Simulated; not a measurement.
CH$_{3}$Si, charge +1, singlet, geometry from GFN2-xTB (a state made from the parent by changing its charge); the program with CCSD/6-31G**.

A correct input:

Here is a job for the program.
Input:
```yaml
crystal:
  periodic: [false, false, false]
  atoms:
    - {symbol: C, position_ang: [-1.13716140, 0.13829915, 0.00803847]}
    - {symbol: Si, position_ang: [0.58617086, -0.07128885, -0.00414358]}
    - {symbol: H, position_ang: [-1.81304633, -0.69659217, 0.17657780]}
    - {symbol: H, position_ang: [-1.59552052, 1.11113481, -0.15248302]}
    - {symbol: H, position_ang: [2.02514325, -0.24629361, -0.01431551]}
basis:
  gaussian:
    orbitals: 6-31G__.json
total_charge: 1
magnetization: {spin_polarized: false}
correlation: {method: ccsd}
```
The basis file holds 6-31G** in the JSON format of the Basis Set Exchange.

It converges to -328.37155 Eh.

Edit:
```diff
 crystal:
-  periodic: [false, false, false]
+  periodic: [true, true, true]
   atoms:
```

### Question
What does the program do after this edit?

### Answer
periodic was left true beside a Gaussian basis. The program stops before any SCF cycle: `Error: YAML parse error: error: line 2 column 3: crystal: missing field 'lattice' (a structure is typed as 'lattice' and 'atoms', a molecule's as 'atoms' in Å alone, or read from a run's directory, 'checkpoint')`.

Edit:
```diff
 correlation: {method: ccsd}
+scf:
+  occupations: {method: fixed}
```

### Question
Predict the outcome of the edited job.

### Answer
A plane-wave key was typed in a Gaussian-basis run. The program stops before any SCF cycle: `Error: invalid value for 'basis.gaussian': such a run doesn't read scf.occupations; remove what it names`.

Edit:
```diff
 magnetization: {spin_polarized: false}
-correlation: {method: ccsd}
+correlation: {method: ccsd, frozen_orbitals: {"C": 0}}
```

### Question
What does the program do after this edit?

### Answer
frozen_orbitals names only one element. The program stops before any SCF cycle: `Error: "frozen_orbitals" has no count for Si`.
